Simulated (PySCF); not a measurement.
Co(CN)(CO)4, C5CoNO4 (singlet state).
Structure used (PBE0-D3(BJ)/def2-SVP), in Å, numbered top down from 1:
```xyz
11
C5CoNO4 angstrom
Co     0.0067   -0.0079   -0.1426
C      0.1486    0.0015    1.7379
N      0.2348    0.0073    2.8972
C     -0.1207   -0.0159   -1.9244
O     -0.2025   -0.0210   -3.0562
C      1.8139   -0.0066   -0.1213
O      2.9465   -0.0068   -0.0535
C     -0.8996    1.5399    0.0715
O     -1.4730    2.5006    0.2597
C     -0.8940   -1.5571    0.0840
O     -1.4625   -2.5194    0.2785
```

Computed, not measured: PySCF 2.14.0, PBE0-D3(BJ)/def2-SVP geometry optimisation, gas phase.

Which atoms are bound to Co1, and at what distances?

5 atoms: C4 1.786 Å, C10 1.806 Å, C8 1.806 Å, C6 1.807 Å, C2 1.886 Å. The nearest atom not counted as bound is O5, at 2.92 Å.

List the angles at Co1.

```tsv
angle	degrees	distance of the outer atoms (Å)
C2–Co1–C4	179.8	3.67
C6–Co1–C8	120.0	3.13
C6–Co1–C10	119.8	3.13
C8–Co1–C10	118.0	3.10
C4–Co1–C8	95.0	2.65
C4–Co1–C10	94.9	2.65
C4–Co1–C6	94.8	2.64
C2–Co1–C10	85.2	2.50
C2–Co1–C8	85.1	2.50
C2–Co1–C6	85.0	2.50
```

What is the shape at Co1?

Trigonal bipyramidal: τ5 = (β − α)/60° = 1.00 from the two widest angles, 179.8° and 120.0° (0 for a square pyramid, 1 for a trigonal bipyramid). The Co–C distances aren't all alike: 1.786 to 1.886 Å.

What are the other bond lengths?

C2–N3 1.163 Å; C4–O5 and 3 like bonds 1.135 Å.

Give some angles away from the centre.

Co1–C2–N3 179.9°, Co1–C4–O5 180.0°, Co1–C6–O7 177.3°.

Charge 0, singlet. Whether it is a minimum is left open (no frequencies).

The run took 5.5 min wall on one thread of an Arm Neoverse V1, shared host, and the process peaked at 0.75 GiB of memory. That covers the optimisation of the geometry.
